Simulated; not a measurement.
Ionisation ladder of neptunium, from Np66+ to Np87+. Each ion is in the ground configuration listed by NIST, and IE = E(next ion) - E(this ion). Method: scalar-relativistic Kohn-Sham, PBEsol, spin-polarised, spherical densities, finite nucleus; open shells are filled with parallel spins first (spin-orbit coupling, left out, can overturn this in heavy ions); Fermi nuclear charge, rms radius 5.7436 fm; computed with a radial shooting solver on a logarithmic mesh with Libxc functionals.

species,configuration,E (hartree),"IE, Delta-SCF (eV)",-e(HOMO) (eV),HOMO,<r> HOMO (bohr),"IE, NIST (eV)",kind,error (eV)
Np66+,[Ar] 3d9,-24660.7774,7863.8,7782.9,3d down,0.131,7770,theory,+93.8
Np67+,[Ar] 3d8,-24371.7877,8036.3,7955.0,3d down,0.130,7950,theory,+86.3
Np68+,[Ar] 3d7,-24076.4589,8209.5,8127.9,3d down,0.130,8130,theory,+79.5
Np69+,[Ar] 3d6,-23774.7667,8383.0,8301.3,3d down,0.129,8310,theory,+73.0
Np70+,[Ar] 3d5,-23466.6968,8606.7,8522.1,3d up,0.128,8480,theory,+126.7
Np71+,[Ar] 3d4,-23150.4073,8786.5,8701.4,3d up,0.127,8890,theory,-103.5
Np72+,[Ar] 3d3,-22827.5104,8967.1,8881.7,3d up,0.126,9070,theory,-102.9
Np73+,[Ar] 3d2,-22497.9759,9148.3,9062.6,3d up,0.126,9270,theory,-121.7
Np74+,[Ar] 3d1,-22161.7811,9329.9,9244.1,3d up,0.125,9450,theory,-120.1
Np75+,[Ar],-21818.9138,10260.3,10187.1,3p,0.139,9970,theory,+290.3
Np76+,[Ne] 3s2 3p5,-21441.8545,10421.0,10348.2,3p down,0.139,10130,theory,+291.0
Np77+,[Ne] 3s2 3p4,-21058.8911,10578.7,10507.5,3p down,0.138,10300,theory,+278.7
Np78+,[Ne] 3s2 3p3,-20670.1321,10786.5,10710.8,3p up,0.138,10470,theory,+316.5
Np79+,[Ne] 3s2 3p2,-20273.7339,10950.2,10874.8,3p up,0.137,11730,theory,-779.8
Np80+,[Ne] 3s2 3p1,-19871.3223,11110.8,11036.9,3p up,0.137,11930,theory,-819.2
Np81+,[Ne] 3s2,-19463.0094,12360.8,12291.1,3s,0.135,12320,theory,+40.8
Np82+,[Ne] 3s1,-19008.7585,12542.1,12471.4,3s up,0.135,12500,theory,+42.1
Np83+,[Ne],-18547.8446,26949,26745,2p,0.0518,25870,theory,+1078.5
Np84+,[He] 2s2 2p5,-17557.5051,27384,27182,2p down,0.0515,26300,theory,+1084.2
Np85+,[He] 2s2 2p4,-16551.1556,27811,27614,2p down,0.0513,26770,theory,+1041.1
Np86+,[He] 2s2 2p3,-15529.1168,28388,28177,2p up,0.0509,27210,theory,+1178.4
Np87+,[He] 2s2 2p2,-14485.8626,28835,28624,2p up,0.0507,31910,theory,-3075.3

Reference values: NIST Atomic Spectra Database (exp. = measured, semi-emp. = semi-empirical, theory = theoretical value adopted there). The ionisation energy per charge of the ion left behind rises most, in proportion, at Np83+ ([Ne]), from 151.11 to 320.82 eV. Open shells are spherical and high-spin; term and fine-structure splittings are not resolved. Spin-orbit splitting is averaged out at the scalar-relativistic level.

Run times: 23 timed runs behind this needed 0.06 to 0.14 s of wall time each (median 0.11 s), on one thread (processor not recorded).
